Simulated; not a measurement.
C2H9FGeSi (`C[Si](C)(F)[GeH3]`). Charge 0, multiplicity 1.

```xyz
14

C    -0.6239   -1.0879   -1.3900
Si   -0.1530    0.3761   -0.3421
C    -1.4301    0.7259    0.9655
F    -0.0765    1.6653   -1.3089
Ge    2.0118    0.0881    0.6210
H     0.1068   -1.2576   -2.1839
H    -1.6022   -0.9312   -1.8527
H    -0.6776   -1.9940   -0.7802
H    -2.4113    0.8894    0.5111
H    -1.1697    1.6137    1.5457
H    -1.5118   -0.1179    1.6561
H     2.0143   -1.1226    1.5755
H     2.4400    1.3210    1.4367
H     3.0833   -0.1683   -0.4538
```

Q: What are the harmonic wavenumbers in cm⁻¹ at PBE0-D4/def2-TZVP (finite differences of forces, unscaled)? (Best estimate.)

A: the program gave: 74, 122, 127, 145, 165, 199, 205, 253, 368, 447, 448, 661, 691, 739, 781, 788, 795, 861, 875, 885, 903, 1274, 1279, 1438, 1441, 1446, 1455, 2130, 2140, 2145, 3046, 3047, 3128, 3130, 3139, 3139.

Q: Is this a minimum?

A: Yes, all 36 modes are real.

Q: Give the ideal-gas thermochemistry at 298.15 K and 1 bar (rigid rotor, harmonic oscillator; point group Cs, symmetry number 1).

A: Zero-point energy 262.6 kJ/mol; H(298) − E = 290.3 kJ/mol; entropy 400.5 J/(mol·K), of which translation 171.6, rotation 119.0, vibration 109.9; G(298) − E = 170.9 kJ/mol. Modes under 100 cm⁻¹ are hindered rotations or soft bends, so the harmonic entropy is rough.

Wall times of runs on this molecule (14 atoms): PBE0-D4/def2-TZVP relaxation, 24 s; PBE0-D4/def2-TZVP vibrational analysis, 2.7 min. They ran on 4 threads of Intel Xeon 6975P-C. The hosts were shared with other jobs. The program was a development build.
